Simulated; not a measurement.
`C[O][Hf]([NH2])([OH])[O][SiH3]` + `OBN[SiH3]` → `OBN([SiH3])[SiH3]` + `C[O][Hf]([NH2])([OH])[OH]`  (ligand exchange at the Si–O bond)

Program: an electronic-structure code. Geometries: PBE0-D4/def2-TZVP. ΔE: electronic, gas phase. CCSD(T)/CBS is the MP2 limit (def2-TZVPP, def2-QZVPP) plus CCSD(T) − MP2 in def2-TZVPP, frozen cores. def2 core potentials past Kr. For Hf outer-core shells are correlated without core-valence functions, which leaves a few kJ/mol of doubt a bond. Each species was taken in one conformer, which may not be the lowest.

`C[O][Hf]([NH2])([OH])[O][SiH3]`:

```xyz
16

C     2.718    0.059   -1.241
O     1.352    0.040   -1.004
Hf   -0.529    0.120   -0.643
N    -1.358   -1.643   -1.252
O    -1.484    1.525   -1.557
O    -0.743    0.328    1.299
Si   -1.021    0.328    2.898
H     3.024   -0.831   -1.802
H     3.001    0.943   -1.823
H     3.275    0.078   -0.297
H    -2.274   -1.739   -1.667
H    -0.932   -2.557   -1.197
H    -1.702    2.360   -1.957
H    -0.543   -0.941    3.515
H    -2.476    0.468    3.180
H    -0.307    1.462    3.549
```

`OBN[SiH3]`:

Z-matrix (Å, degrees):
```
Si
N 1 1.742
H 1 1.487 2 106.6
H 1 1.485 2 111.7 3 -119.1
H 1 1.485 2 111.6 3 119.1
B 2 1.410 1 125.7 3 -179.6
H 2 1.007 1 117.3 3 0.4
O 6 1.369 2 117.2 1 -0.0
H 6 1.201 2 121.4 1 179.9
H 8 0.957 6 113.4 2 180.0
```

`OBN([SiH3])[SiH3]`:

Cartesian coordinates in Å:
```
O 1.754 -0.266 1.515
B 0.755 -0.898 0.829
N -0.056 -0.103 -0.023
Si -1.362 -0.787 -0.952
Si 0.273 1.615 -0.138
H 2.268 -0.851 2.074
H 0.577 -2.080 0.949
H -2.654 -0.152 -0.581
H -1.426 -2.244 -0.681
H -1.142 -0.558 -2.405
H 0.110 2.289 1.173
H -0.730 2.162 -1.091
H 1.633 1.874 -0.669
```

`C[O][Hf]([NH2])([OH])[OH]`:

Cartesian coordinates in Å:
```
C -0.470 2.210 0.865
O 0.027 0.944 0.603
Hf 0.385 -0.805 -0.121
N -0.953 -1.249 -1.603
O 2.141 -0.795 -0.937
O 0.134 -2.118 1.282
H -0.787 2.292 1.912
H 0.295 2.974 0.683
H -1.335 2.436 0.230
H -0.821 -1.067 -2.588
H -1.838 -1.717 -1.476
H 3.078 -0.656 -1.021
H 0.143 -2.449 2.173
```

```csv
level,ΔE (eV)
MP2/def2-QZVPP,0.72
CCSD/CBS(def2),0.75
```

(1) What does CCSD(T)/CBS give? (Estimate.)

Largest T1 diagnostic among the species: 0.015.

## Answers

(1) The program gave: +0.72 eV. The listed levels differ from it by 0.00, 0.03 eV.

The D4 term adds −0.08 eV with B3LYP and −0.04 eV with PBE0; it sums over pairs of atoms, weighted by their polarisabilities, and B3LYP, whose exchange is more repulsive, gets the larger term. In def2-TZVPP, CCSD(T) changes the Hartree–Fock value by −0.19 eV (the triples alone add −0.03 eV) and MP2 changes it by −0.21 eV.

B3LYP here is the variant with VWN-RPA as its local correlation; programs differ in this.

CCSD(T)/CBS has its own doubt, a few kJ/mol and more with outer-core shells, so smaller differences from it don't rank the levels.

Wall-clock times of runs on species here (10 to 16 atoms): PBE0-D4/def2-TZVPP single point (4 runs), 1.9 to 4.3 s each on 2 to 4 threads, plus one NVIDIA H100 GPU for 2 of the runs; MP2/def2-QZVPP single point (4 runs), 3.8 to 38 s each on 2 to 4 threads, plus one NVIDIA H100 GPU for 2 of the runs; CCSD(T)/def2-TZVPP single point (4 runs), 6.5 s to 4.4 min each on 2 to 4 threads, plus one NVIDIA H100 GPU for 2 of the runs; PBE0-D4/def2-TZVP relaxation (4 runs), 14 s to 2.1 min each on 2 to 4 threads, plus one NVIDIA H100 GPU for 2 of the runs; PBE0-D4/def2-TZVP vibrational analysis (3 runs), 93 s to 2.5 min each on 2 threads, plus one NVIDIA H100 GPU for 2 of the runs. They ran on various AMD EPYC, Arm Neoverse and Intel Xeon processors (where recorded). Some hosts and some GPUs were shared, so the times are rough. The program was a development build.
